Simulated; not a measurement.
`C#CC[SiH2][GaH2]` + NH₃ → `[NH2][GaH2]` + `C#CC[SiH3]` at 500 K and 1 bar (cleavage of the Ga–Si bond).

Isolated molecules relaxed with PBE0-D4/def2-TZVP; ΔE leaves out vibrations. CCSD(T)/CBS is the MP2 limit (def2-TZVPP, def2-QZVPP) plus CCSD(T) − MP2 in def2-TZVPP, frozen cores. This one scheme is used for every species. For Ga outer-core shells are correlated without core-valence functions, which leaves a few kJ/mol of doubt a bond. Scalar relativity is left out up to krypton. Each species was taken in one conformer, which may not be the lowest.

| species | CCSD(T)/CBS energy (Eh) | H − E (kJ/mol) | S (J/(mol·K)) |
| --- | --- | --- | --- |
| `C#CC[SiH2][GaH2]` | -2331.31162 | 257.4 | 449.3 |
| NH₃ | -56.50880 | 108.2 | 211.8 |
| `[NH2][GaH2]` | -1981.05479 | 130.3 | 302.1 |
| `C#CC[SiH3]` | -406.77430 | 227.6 | 369.5 |

H − E and S are ideal-gas, rigid-rotor, harmonic terms from PBE0-D4/def2-TZVP, for one conformer and one mirror image of each species. 1 Eh = 2625.50 kJ/mol, R = 8.31446 J/(mol·K).

Question: By hand: ΔE, ΔH, ΔS and ΔG.

Answer: ΔE = (-1981.05479) + (-406.77430) − (-2331.31162) − (-56.50880) = -0.00867 Eh = -22.8 kJ/mol. Δ(H − E) = 130.3 + 227.6 − 257.4 − 108.2 = -7.7, so ΔH = -30.5 kJ/mol. ΔS = 302.1 + 369.5 − 449.3 − 211.8 = 10.5 J/(mol·K). ΔG = -30.5 − 500 × (10.5)/1000 = -35.8 kJ/mol.

Question: By hand: the equilibrium constant, and the temperature at which ΔG would vanish if ΔH and ΔS stayed fixed.

Answer: log₁₀ K = −ΔG/(RT ln 10) = 3.7. ΔH and −TΔS have one sign here, so there is no such temperature.

The number of gas molecules stays the same, so ΔS is small and ΔH decides. A doubt of 5 kJ/mol in ΔE shifts log₁₀ K by 0.5 here. Other conformers and mirror images would add mixing entropy, several J/(mol·K) or more a flexible species. Modes under 60 cm⁻¹, often nearly free rotors, make the harmonic entropy too high. These are equilibria of isolated gas molecules and say nothing of rates. Largest T1 diagnostic: 0.014 (customary marks: 0.02 for closed shells, 0.045 for open ones).

ΔS is within the doubt of such terms, so its sign, and with it that verdict, could turn.

Wall-clock times of runs on species here (4 to 12 atoms): PBE0-D4/def2-TZVPP single point (4 runs), 0.45 to 2.4 s each; PBE0-D4/def2-TZVP relaxation (4 runs), 2.3 to 25 s each; MP2/def2-QZVPP single point (2 runs), 13 to 16 s each; CCSD(T)/def2-QZVPP single point (2 runs), 10 to 34 s each; CCSD(T)/def2-TZVPP single point (4 runs), 1.6 to 86 s each; PBE0-D4/def2-TZVP vibrational analysis (4 runs), 7.5 s to 1.9 min each. They ran on 2 to 4 threads of various AMD EPYC processors. The hosts were shared with other jobs. The program was a development build.
